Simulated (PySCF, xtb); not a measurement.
C₃H₇BN₂, SMILES NB1C=CCN1. The values are those of a single conformer.

Harmonic wavenumbers (cm⁻¹) from GFN2-xTB (xtb) at its own minimum, in rising order: 176, 286, 308, 363, 460, 488, 531, 560, 729, 733, 807, 846, 912, 974, 981, 1073, 1113, 1134, 1204, 1228, 1302, 1320, 1450, 1473, 1541, 1634, 2837, 2882, 3069, 3089, 3498, 3519, 3562.

**Question.** What does ωB97X-D3(BJ)/def2-SVP run with PySCF 2.14.0 give at its own minimum? (The exact figures need the calculation; the answer reports its results.)

**Answer.** 168, 307, 316, 341, 417, 504, 582, 607, 736, 775, 832, 864, 951, 997, 1031, 1074, 1114, 1199, 1239, 1295, 1370, 1390, 1478, 1522, 1615, 1687, 3025, 3061, 3197, 3224, 3662, 3712, 3765. Paired by order, the mean absolute difference is 64 cm⁻¹ and the zero-point energies are 65.9 and 68.7 kcal/mol.
